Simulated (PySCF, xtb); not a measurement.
C2H3F2, SMILES [CH2]C(F)F, multiplicity 2.

Harmonic wavenumbers (cm⁻¹) from GFN2-xTB (xtb) at its own minimum, in rising order: 75, 353, 415, 462, 588, 861, 927, 1052, 1133, 1227, 1249, 1336, 2747, 3158, 3219.

Problem. What does PBE-D3(BJ)/def2-SVP in PySCF give at its own minimum? (An estimate is asked for; the answer gives what the named calculation found.)

Solution. 117, 340, 452, 531, 599, 868, 1006, 1108, 1117, 1307, 1334, 1400, 2969, 3096, 3225. Paired by order, the mean absolute difference is 56 cm⁻¹ and the zero-point energies are 26.9 and 27.8 kcal/mol.
